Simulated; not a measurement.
Computed with an electronic-structure code on PBE0-D4/def2-TZVP structures; ΔE is electronic, products minus reactants. CBS: MP2 limit from def2 TZ/QZ plus the TZ coupled-cluster correction, frozen cores. One conformer a species, not always the lowest.

`[SiH3]C1=CN1` + `C[SiH2][AlH][OH]` → `C[SiH2][AlH][O][SiH3]` + `C1=CN1`  (ligand exchange at the Si–C bond)

`[SiH3]C1=CN1`:

Z-matrix (Å, degrees):
```
Si
C 1 1.828
H 1 1.485 2 109.2
H 1 1.484 2 108.9 3 -120.0
H 1 1.484 2 109.4 3 119.2
C 2 1.280 1 160.7 3 129.7
N 2 1.558 1 137.7 3 -69.0
H 6 1.077 2 153.0 1 -7.6
H 7 1.024 2 107.6 1 87.9
```

`C[SiH2][AlH][OH]`:

```xyz
11

C    -1.395    1.159    0.139
Si   -0.529   -0.101   -0.957
Al    1.472   -1.076    0.065
O     1.790   -0.573    1.660
H    -0.726    1.992    0.370
H    -1.695    0.704    1.085
H    -2.285    1.558   -0.351
H    -1.482   -1.198   -1.307
H    -0.160    0.535   -2.259
H     2.473   -2.114   -0.611
H     2.538   -0.886    2.166
```

`C[SiH2][AlH][O][SiH3]`:

Z-matrix (Å, degrees):
```
C
Si 1 1.882
H 1 1.092 2 110.8
H 1 1.092 2 110.8 3 119.5
H 1 1.092 2 110.9 3 -120.3
Al 2 2.453 1 113.1 3 -59.1
H 2 1.495 1 109.6 3 178.3
H 2 1.495 1 109.5 3 62.9
O 6 1.692 2 117.3 1 3.8
H 6 1.586 2 126.6 1 -176.3
Si 9 1.623 6 162.0 2 1.4
H 11 1.490 9 110.8 6 8.4
H 11 1.487 9 110.1 6 128.4
H 11 1.487 9 110.0 6 -111.5
```

`C1=CN1`:

```xyz
6

C    -0.356    0.434   -0.492
C    -0.334   -0.643    0.179
N     0.999    0.028    0.013
H    -0.775    1.182   -1.139
H    -0.720   -1.565    0.573
H     1.186    0.564    0.866
```

```
                species  MP2/def2-TZVPP energy (Eh)
         `[SiH3]C1=CN1`                  -422.60056
     `C[SiH2][AlH][OH]`                  -648.41113
`C[SiH2][AlH][O][SiH3]`                  -938.68337
               `C1=CN1`                  -132.35692
```

Task: Work out ΔE.

Result: ΔE = (-938.68337) + (-132.35692) − (-422.60056) − (-648.41113) = -0.02860 Eh = -75.1 kJ/mol. CCSD(T)/CBS gives -76.6 kJ/mol.

Largest T1 diagnostic among the species: 0.012.

From PBE to PBE0 (25 % exact exchange), in def2-TZVPP and without D4, ΔE moves by −8.6 kJ/mol. In def2-TZVPP, CCSD(T) changes the Hartree–Fock value by +18.9 kJ/mol (the triples alone add +3.9 kJ/mol) and MP2 changes it by +20.9 kJ/mol.

Wall times of runs on species here (6 to 14 atoms): PBE0-D4/def2-TZVPP single point (4 runs), 0.85 to 3.4 s each on 2 to 4 threads; PBE0-D4/def2-TZVP relaxation (4 runs), 6 s to 2.2 min each on 2 to 4 threads; PBE0-D4/def2-TZVP vibrational analysis (3 runs), 23 s to 2.4 min each on 2 threads; CCSD(T)/def2-TZVPP single point (4 runs), 6.5 s to 7.1 min each on 2 to 4 threads. They ran on various Arm Neoverse and Intel Xeon processors. The hosts were shared, and the program was a development build.
